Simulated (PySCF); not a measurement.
Ligands exchanged one at a time, Ga OCH3-H. Isolated molecules, 0 K electronic values unless said otherwise. One relaxed conformer stands for each flexible species; it need not be the lowest. Strings in code marks are SMILES.

The T1 excitation (TDA) from two functionals at the same geometries (B3LYP-D3(BJ)/def2-SVP), both in PySCF: PBE-D3(BJ)/def2-TZVP and ωB97X-D3(BJ)/def2-TZVP. Excitations are Tamm–Dancoff values on a coarser integration grid. The basis has no diffuse functions, so Rydberg states are missing or too high.

```csv
species,PBE-D3(BJ)/def2-TZVP (eV),ωB97X-D3(BJ)/def2-TZVP (eV)
0 of 3 OCH3 replaced by H (`C[O][Ga]([O]C)[O]C`),4.35,5.84
"1 of 3 OCH3 replaced by H (`[O]([GaH][O]C)C` (C–O–Ga–O torsion 0°, O–Ga–O–C torsion -180°))",4.55,5.96
2 of 3 OCH3 replaced by H (`[O]([GaH2])C`),4.09,5.47
```

Over these rows, drawn at random from the members with no instability flagged (it was tested for open shells, ions and some series alone), PBE minus ωB97X-D3(BJ): mean -1.43 eV, from -1.49 eV to -1.38 eV.
